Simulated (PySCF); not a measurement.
A series of derivatives of C[SiH](O)[SiH2]S

Parent skeleton `[CH3:1][SiH:2]([OH:3])[SiH2:4][SH:5]`; one hydrogen on atom 1 is replaced by X. Hydrogens on one atom are averaged.

Computational details: geometry: GFN2-xTB, shielding tensors at PBE0/pcSseg-1 (GIAO), in PySCF 2.14.0 with density-fitted response routines (relativity neglected, one conformer, no solvent model).

Scale: ¹³C (σref 186.93), ²⁹Si (σref 349.16), ¹H (σref 31.72) against TMS; ¹⁷O (σref 336.08) against H2O; ³³S (σref 503.73) against CS2 (reference shieldings calculated alike).

Problem. Give δ (ppm) for X = SO3H, COCH3, C(S)CH3, iPr, OCHO, propynyl, CH2SiH3, nPr, COOH.

Solution. 
```
       X                        SMILES    C1    Si2    O3    Si4      S5  H(C1)  H(Si2)  H(Si4)  H(S5)
    SO3H  O=S(=O)(O)C[Si@@H](O)[SiH2]S  46.5   -9.0  11.2  -81.4  -253.6   3.17    5.63    5.06  -0.48
   COCH3       CC(=O)C[Si@H](O)[SiH2]S  35.8  -17.7  13.1  -70.9  -293.6   2.47    5.64    4.83  -0.05
 C(S)CH3      CC(=S)C[Si@@H](O)[SiH2]S  56.0    5.3  15.8  -72.6  -299.3   3.36    5.50    4.82  -0.72
     iPr       CC(C)C[Si@@H](O)[SiH2]S  33.3    1.9  19.7  -68.8  -289.5   0.99    5.81    4.98  -0.12
    OCHO         O=COC[Si@H](O)[SiH2]S  63.4  -15.3  33.6  -69.8  -295.2   3.94    5.39    4.85  -0.17
propynyl        CC#CC[Si@@H](O)[SiH2]S   9.7   -8.1  12.9  -66.7  -298.0   1.84    5.46    4.90  -0.29
 CH2SiH3      O[Si@H](CC[SiH3])[SiH2]S  18.4    5.5  31.0  -68.7  -296.8   1.09    5.53    4.89  -0.28
     nPr         CCCC[Si@@H](O)[SiH2]S  23.9   -8.8  21.9  -66.1  -309.4   0.99    5.13    4.57  -0.38
    COOH       O=C(O)C[Si@H](O)[SiH2]S  25.9  -12.6  19.6  -65.5  -298.1   2.16    5.48    4.98  -0.19
```

Problem. Which position responds most, and to which substituents?

Solution. S5: from -309.4 ppm with nPr to -253.6 ppm with SO3H.

Unscaled 17O shifts of doubly bonded oxygen tend to come out too high, by tens of ppm or more. Experimental scales use liquid or dissolved standards, which lie at an offset from isolated H2O (liquid H2O: subtract about 36 ppm).

Run times: 9 timed runs behind this (PBE0/pcSseg-1 NMR shielding; inputs of 16 to 22 atoms) took 65 to 98 s of wall time each (median 89 s), on one thread of Arm Neoverse N1. The hosts were shared with other jobs.
